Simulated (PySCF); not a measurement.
Spectra and structures to be paired. Computed with TDDFT PBE0/def2-SVPD, vertical, gas phase, core orbitals frozen in the response in PySCF 2.14.0, density-fitted response routines. Geometries: GFN2-xTB; one conformer of each isolated species. Triplets are in the Tamm–Dancoff approximation.

A. `COC1=C(C)[P@@H]1=S`
B. `[SiH3]C(=C=S)N([SiH3])[SiH3]`
C. `COC(=CF)OC`
D. `COC1=CCC1=O`

Lowest singlet levels (six at most, fewer where fewer were computed) with oscillator strengths:

1. 311 nm (f 0.000); 256 nm (f 0.094); 186 nm (f 0.012); 175 nm (f 0.003); 172 nm (f 0.002); 172 nm (f 0.000); T1 3.12 eV
2. 250 nm (f 0.004); 242 nm (f 0.002); 234 nm (f 0.002); 227 nm (f 0.006); 223 nm (f 0.044); 220 nm (f 0.025); T1 4.43 eV
3. 735 nm (f 0.000); 281 nm (f 0.001); 263 nm (f 0.006); 260 nm (f 0.030); 242 nm (f 0.001); 237 nm (f 0.007); T1 1.32 eV
4. 234 nm (f 0.019); 204 nm (f 0.000); 195 nm (f 0.000); 190 nm (f 0.003); 182 nm (f 0.287); 178 nm (f 0.000); T1 4.31 eV

Question: Which spectrum belongs to which structure?

Answer: 1 = D, 2 = A, 3 = B, 4 = C.
- A: S1 at 4.97 eV, HOMO→LUMO (86%); Löwdin shares by element: HOMO sulfur 64%, phosphorus 17%, carbon 13% or more; LUMO carbon 40% or more, phosphorus 24%, hydrogen 8% or more (atoms not listed hold the other 28%); HOMO -6.52 and LUMO -0.25 eV.
- B: S1 at 1.69 eV, HOMO→LUMO (99%); Löwdin shares by element: HOMO sulfur 35%, carbon 35%, nitrogen 19%; LUMO carbon 42%, sulfur 36%, silicon 6% or more (atoms not listed hold the other 16%); HOMO -5.82 and LUMO -2.54 eV.
- C: S1 at 5.30 eV, HOMO→LUMO (93%); Löwdin shares by element: HOMO carbon 52% or more, oxygen 16% or more, fluorine 13% (atoms not listed hold the other 19%); LUMO carbon 54% (atoms not listed hold the other 46%); HOMO -5.98 and LUMO 0.54 eV; point group Cs, 3 of its 6 listed states under f = 0.0005.
- D: S1 at 3.98 eV, HOMO-1→LUMO (98%); Löwdin shares by element: HOMO carbon 52% or more, oxygen 25% or more (atoms not listed hold the other 22%); LUMO carbon 64% or more, oxygen 23% or more; HOMO -7.11 and LUMO -1.51 eV; point group Cs, 2 of its 6 listed states under f = 0.0005.

Run times: 4 timed runs behind this (TDDFT PBE0/def2-SVPD; inputs of 13 to 16 atoms) took 24 to 82 s of wall time each, on one thread of Arm Neoverse V2 or Intel Xeon Platinum 8488C (where recorded). Some hosts were shared with other jobs, which can slow a run.
